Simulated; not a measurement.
# Nudged elastic band run: GeH$_{2}$O

Input file:

```yaml
crystal:
  periodic: [false, false, false]
  atoms:
    - { symbol: O, position_ang: [-0.139348, -0.675026, 0.532192] }
    - { symbol: Ge, position_ang: [0.516097, 0.565419, -0.623268] }
    - { symbol: H, position_ang: [0.56207, -1.327858, 0.725647] }
    - { symbol: H, position_ang: [-0.883318, 1.377165, -0.654871] }
basis:
  gaussian: { orbitals: def2-SVP }
hamiltonian:
  xc: pbe
neb:
  order_check: false
  images: 5
  f_tol: 0.03
  max_iterations: 60
  final_atoms:
    - { symbol: O, position_ang: [0.61774636, -0.82113959, 0.337589] }
    - { symbol: Ge, position_ang: [0.61630036, 0.64982702, -0.72396249] }
    - { symbol: H, position_ang: [-0.241231, -0.9622205, 0.7800311] }
    - { symbol: H, position_ang: [-0.93731472, 1.07323308, -0.4139576] }
  initial_path:
    images:
      - { positions_ang: [[-0.139348, -0.675026, 0.532192], [0.516097, 0.565419, -0.623268], [0.56207, -1.327858, 0.725647], [-0.883318, 1.377165, -0.654871]] }
      - { positions_ang: [[-0.07416061, -0.80671455, 0.41776214], [0.4567242, 0.53947474, -0.64807454], [0.51581874, -1.20760759, 0.81662708], [-0.84288134, 1.41454741, -0.60661468]] }
      - { positions_ang: [[-0.00897322, -0.93840311, 0.30333229], [0.39735141, 0.51353047, -0.67288109], [0.46956749, -1.08735719, 0.90760716], [-0.80244467, 1.45192982, -0.55835836]] }
      - { positions_ang: [[0.05621416, -1.07009166, 0.18890243], [0.33797861, 0.48758621, -0.69768763], [0.42331623, -0.96710678, 0.99858724], [-0.76200801, 1.48931223, -0.51010204]] }
      - { positions_ang: [[0.24339156, -0.98710764, 0.23846462], [0.43075253, 0.54166648, -0.70644592], [0.20180049, -0.96547802, 0.92573519], [-0.82044358, 1.35061918, -0.47805389]] }
      - { positions_ang: [[0.43056896, -0.90412362, 0.28802681], [0.52352644, 0.59574675, -0.7152042], [-0.01971525, -0.96384926, 0.85288314], [-0.87887915, 1.21192613, -0.44600575]] }
      - { positions_ang: [[0.61774636, -0.82113959, 0.337589], [0.61630036, 0.64982702, -0.72396249], [-0.241231, -0.9622205, 0.7800311], [-0.93731472, 1.07323308, -0.4139576]] }
```

Run as:

```bash
$ dft run input.yaml --threads 1 --pin off --max-ram 2048MiB --backend cpu --events-out ev --progress --plain --runs-dir out
```

Output, in part (warnings, iteration lines, the closing report on the highest movable image, with atoms numbered from 0):

```
NEB end point (image 0): max|allowed force component| = 6.522e-3 eV/Å (the criterion of neb.relax_end_points is 1.000e-2)
NEB end point (image 6): max|allowed force component| = 1.177e-2 eV/Å (the criterion of neb.relax_end_points is 1.000e-2)
NEB iter   1: max|band force component| = 4.079e1 eV/Å  barrier→ = 4.8513 eV  barrier← = 4.8314 eV  Δτ_max = 0.1961 Å  (177 SCF iters)
NEB iter   2: max|band force component| = 1.828e0 eV/Å  barrier→ = 0.5819 eV  barrier← = 0.5620 eV  Δτ_max = 0.1599 Å  (147 SCF iters)
NEB iter   3: max|band force component| = 1.347e0 eV/Å  barrier→ = 0.5456 eV  barrier← = 0.5257 eV  Δτ_max = 0.0398 Å  (137 SCF iters)
NEB iter   4: max|band force component| = 6.186e-1 eV/Å  barrier→ = 0.5356 eV  barrier← = 0.5157 eV  Δτ_max = 0.0427 Å  (119 SCF iters)
NEB iter   5: max|band force component| = 2.287e-1 eV/Å  barrier→ = 0.5181 eV  barrier← = 0.4983 eV  CI = image 3  Δτ_max = 0.0210 Å  (125 SCF iters)
NEB iter   6: max|band force component| = 2.007e-1 eV/Å  barrier→ = 0.5165 eV  barrier← = 0.4966 eV  CI = image 3  Δτ_max = 0.0151 Å  (121 SCF iters)
NEB iter   7: max|band force component| = 1.158e-1 eV/Å  barrier→ = 0.5143 eV  barrier← = 0.4944 eV  CI = image 3  Δτ_max = 0.0134 Å  (118 SCF iters)
NEB iter   8: max|band force component| = 1.200e-1 eV/Å  barrier→ = 0.5130 eV  barrier← = 0.4932 eV  CI = image 3  Δτ_max = 0.0070 Å  (121 SCF iters)
NEB iter   9: max|band force component| = 1.050e-1 eV/Å  barrier→ = 0.5118 eV  barrier← = 0.4919 eV  CI = image 3  Δτ_max = 0.0053 Å  (118 SCF iters)
NEB iter  10: max|band force component| = 9.682e-2 eV/Å  barrier→ = 0.5109 eV  barrier← = 0.4910 eV  CI = image 3  Δτ_max = 0.0053 Å  (117 SCF iters)
NEB iter  11: max|band force component| = 8.833e-2 eV/Å  barrier→ = 0.5101 eV  barrier← = 0.4902 eV  CI = image 3  Δτ_max = 0.0068 Å  (114 SCF iters)
NEB iter  12: max|band force component| = 6.035e-2 eV/Å  barrier→ = 0.5094 eV  barrier← = 0.4895 eV  CI = image 3  Δτ_max = 0.0077 Å  (124 SCF iters)
NEB iter  13: max|band force component| = 6.780e-2 eV/Å  barrier→ = 0.5088 eV  barrier← = 0.4890 eV  CI = image 3  Δτ_max = 0.0042 Å  (121 SCF iters)
NEB iter  14: max|band force component| = 5.465e-2 eV/Å  barrier→ = 0.5084 eV  barrier← = 0.4885 eV  CI = image 3  Δτ_max = 0.0029 Å  (98 SCF iters)
NEB iter  15: max|band force component| = 5.085e-2 eV/Å  barrier→ = 0.5081 eV  barrier← = 0.4883 eV  CI = image 3  Δτ_max = 0.0025 Å  (102 SCF iters)
NEB iter  16: max|band force component| = 4.597e-2 eV/Å  barrier→ = 0.5079 eV  barrier← = 0.4881 eV  CI = image 3  Δτ_max = 0.0023 Å  (102 SCF iters)
NEB iter  17: max|band force component| = 4.231e-2 eV/Å  barrier→ = 0.5077 eV  barrier← = 0.4879 eV  CI = image 3  Δτ_max = 0.0024 Å  (98 SCF iters)
NEB iter  18: max|band force component| = 3.722e-2 eV/Å  barrier→ = 0.5076 eV  barrier← = 0.4877 eV  CI = image 3  Δτ_max = 0.0025 Å  (102 SCF iters)
NEB iter  19: max|band force component| = 3.165e-2 eV/Å  barrier→ = 0.5074 eV  barrier← = 0.4875 eV  CI = image 3  Δτ_max = 0.0026 Å  (102 SCF iters)
NEB iter  20: max|band force component| = 2.662e-2 eV/Å  barrier→ = 0.5073 eV  barrier← = 0.4874 eV  CI = image 3  Δτ_max = 0.0000 Å  (231 SCF iters)
Total energy: -58577.54951568 eV, -2152.6852394122 hartree
Atom 0 at     0.058703    -0.907678     0.199859 Å, force     0.020240     0.026207     0.009367 eV/Å
Atom 1 at     0.439365     0.491378    -0.872946 Å, force    -0.010659    -0.010867     0.002082 eV/Å
Atom 2 at     0.386282    -1.090198     1.095073 Å, force    -0.009604    -0.018586    -0.006691 eV/Å
Atom 3 at    -0.828850     1.446198    -0.442286 Å, force     0.000023     0.003246    -0.004758 eV/Å
Dipole moment:     0.209158     0.037579     0.218580 e Å
```

The run converged. A vibrational analysis at the climbing image gives one clearly imaginary mode, 773i cm⁻¹: a first-order saddle point.

Final band (atoms are numbered from 1 in the order of the input):

| image | path coordinate (Å) | energy (kJ/mol) | dihedral H3–O1–Ge2–H4 (°) |
| --- | --- | --- | --- |
| 0 | 0.00 | 0.0 | -180 |
| 1 | 0.26 | 10.1 | -154 |
| 2 | 0.51 | 34.3 | -126 |
| 3 | 0.77 | 48.9 | -93 |
| 4 | 1.05 | 32.3 | -53 |
| 5 | 1.34 | 9.5 | -17 |
| 6 | 1.62 | 1.9 | 0 |

Run time: 2.4 min on 1 thread of Intel(R) Xeon(R) Processor @ 2.50GHz (Skylake/Cascade Lake), with other jobs on the host, peak memory 0.1 GiB.
